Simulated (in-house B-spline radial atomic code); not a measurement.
A calculation on Ra4+: its settings, and results tabulated from the run. Method: scalar-relativistic (X2C) B3LYP, spin-polarised, spherical fractional occupations, Fermi nucleus of rms radius 5.7211 fm. Calculated with a radial B-spline atomic code at the basis-set limit.

Command:
```bash
python run_scf.py task.json out
```
Settings (nuclear radius in fm, mass in u):
```
Z                88
configuration    [Xe] 4f14 5d10 6s2 6p4
hamiltonian      x2c
method           b3lyp
spin_polarised   True
nucleus          fermi
rms_radius       5.7211
atomic_mass      226.02541
speed_of_light   137.035999084
```

Output (hartree, bohr):
```
 radial grid: 73 intervals, B-splines of order 8, outer radius 40.8511 bohr

 iter        energy (Eh)    residual
    1      -24974.658075    1.17e+00
    2      -24977.847287    1.57e-01
    3      -24978.331400    4.27e-02
    4      -24978.371335    1.57e-02
    5      -24978.375278    5.00e-03
    6      -24978.375887    7.05e-04
    7      -24978.375895    1.49e-04
    8      -24978.375896    9.38e-06
    9      -24978.375896    5.77e-07

 total energy                    -24978.37590
 kinetic                           29929.8788
 electron-nucleus                 -63800.6960
 Hartree                            9339.3453
 exact exchange                      -87.9415
 exchange-correlation               -358.9624

 orbital      occ     eigenvalue          <r>       <r^2>       <1/r>       r_max
 1s up      1.000     -3818.3861    0.0136506  0.00026722     129.467     0.00773
 1s down    1.000     -3818.3827    0.0136506 0.000267219     129.467     0.00773
 2s up      1.000      -703.9712    0.0602249  0.00436821     30.7863     0.05144
 2s down    1.000      -703.9697    0.0602248  0.00436821     30.7863     0.05144
 2p up      3.000      -597.6269    0.0556185  0.00380608     23.3438     0.04283
 2p down    3.000      -597.6241    0.0556186  0.00380609     23.3437     0.04283
 3s up      1.000      -176.2958     0.157172   0.0284234     10.9331       0.146
 3s down    1.000      -176.2934     0.157172   0.0284234      10.933       0.146
 3p up      3.000      -146.1698     0.159975   0.0298097     8.99017       0.147
 3p down    3.000      -146.1669     0.159976   0.0298099     8.99008       0.147
 3d up      5.000      -116.3661     0.146222   0.0250135     8.19381      0.1203
 3d down    5.000      -116.3640     0.146222   0.0250134     8.19381      0.1203
 4s up      1.000       -44.6163     0.343817    0.133567     4.58168      0.3265
 4s down    1.000       -44.6121     0.343818    0.133567     4.58154      0.3265
 4p up      3.000       -34.6587      0.36717    0.153284     3.88683      0.3455
 4p down    3.000       -34.6541     0.367171    0.153283     3.88671      0.3456
 4d up      5.000       -23.4808     0.384129    0.170041     3.45544      0.3507
 4d down    5.000       -23.4770     0.384103    0.170016     3.45563      0.3507
 5s up      1.000       -10.4760       0.7331    0.600938     1.95715      0.6902
 5s down    1.000       -10.4648     0.733262    0.601152     1.95644      0.6904
 5p up      3.000        -7.4562     0.823028    0.760743     1.65153      0.7633
 5p down    3.000        -7.4452     0.822914    0.760288     1.65115      0.7636
 4f up      7.000       -11.6245     0.387758    0.177192     3.08542      0.3083
 4f down    7.000       -11.6209     0.387715    0.177149     3.08569      0.3083
 5d up      5.000        -3.9979     0.993315     1.12267     1.32625      0.8813
 5d down    5.000        -3.9836      0.98933     1.11252     1.33079      0.8808
 6s up      1.000        -2.6694      1.63237     2.96454    0.812389       1.507
 6s down    1.000        -2.5883      1.62552      2.9441    0.818983       1.499
 6p up      3.000        -1.9136      1.93181     4.15797    0.666422       1.768
 6p down    1.000        -1.7964      1.95036     4.24789    0.660825        1.77

 Slater integrals (Eh)
   F0(6s up,6s up)               0.550434
   F0(6s up,6s down)             0.551569
   F0(6s up,6p up)               0.500628
   G1(6s up,6p up)               0.321578
   F0(6s up,6p down)             0.497896
   F0(6s down,6s down)           0.552719
   F0(6s down,6p up)             0.501351
   F0(6s down,6p down)           0.498607
   G1(6s down,6p down)           0.316978
   F0(6p up,6p up)               0.465314
   F2(6p up,6p up)               0.257144
   F0(6p up,6p down)             0.463129
   F2(6p up,6p down)             0.255415
   F0(6p down,6p down)           0.460973
   F2(6p down,6p down)           0.253735
```

Cost of the run: 0.4 s on 1 thread of Intel(R) Xeon(R) 6975P-C, with other jobs on the host.

Caution: exact exchange at fractional occupations of open shells leaves self-interaction of up to several eV.

One-electron X2C: radii and densities carry no picture-change correction, so inner-shell <1/r> comes out high (for 1s by about 2 % at Z = 33, 5 % at 54, 10 % at 75, 30 % at 118) and <r> low.
